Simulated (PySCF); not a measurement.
**Two-component Hartree-Fock for U⁷⁵⁺ (uranium, charge +75)**

Start: [Ne] 3s2 3p5; 3p1/2 filled at m_j = -1/2, +1/2; 3p3/2 filled at m_j = -1/2, +1/2, +3/2. Calculated with PySCF 2.14 in an uncontracted even-tempered set (17 s from 29 bohr⁻², ratio 2.4; 15 p from 38 bohr⁻², ratio 2.4; 4 d from 130 bohr⁻², ratio 2.6; 4 f from 200 bohr⁻², ratio 2.6): generalised Hartree-Fock with the X2C-1e Hamiltonian and a Gaussian nucleus; one run each with spin-orbit coupling (SO) switched off, then screened by Boettger's factors.

| spinor shell | electrons | ε, spin-free (eV) | ε, screened SO (eV) | weight of nominal j (screened SO) | rms radius, screened SO (bohr) |
| --- | --- | --- | --- | --- | --- |
| 1s1/2 | 2 | -123023.4 | -122941.5 | 1.000 | 0.0153 |
| 2s1/2 | 2 | -28382.3 | -28355.1 | 1.000 | 0.0612 |
| 2p1/2 | 2 | -24741.3 | -27614.0 | 1.000 | 0.0512 |
| 3s1/2 | 2 | -11220.8 | -11211.9 | 1.000 | 0.149 |
| 3p1/2 | 2 | -10165.7 | -10921.6 | 1.000 | 0.140 |
| 3p3/2 | 3 | -10165.7 | -9885.7 | 1.000 | 0.156 |

(1) Where does 2p3/2 lie, and what is the 2p spin-orbit splitting (screened SO)?

```tsv
quantity	spin-free	screened SO
E (hartree)	-20907.06854	-20997.94023
M_J	3/2	3/2
⟨J²⟩	3.750	3.750
⟨L²⟩	2.000	2.127
⟨S²⟩	0.750	0.878
```

Each row is a mean over spinors that exchange with the open shell spreads.

Breit and QED terms are absent; they matter most for the inner s and p1/2 levels.

Densities and radii are taken from the X2C orbitals without a picture-change correction, which distorts them close to the nucleus.

Without spin-orbit coupling the j labels of p, d and f shells carry no meaning; the spin-free column gives the mean over the occupied spinors of each nl shell.

## Answers

(1) At -23712.6 eV, 3901.4 eV above 2p1/2.

Of two timed runs behind this, the shorter took 2.6 s of wall time and the longer 2.9 s, on one thread of Intel Xeon 6975P-C. The hosts were shared with other jobs, which can slow a run. Work shared with other runs, such as the integrals, isn't counted.
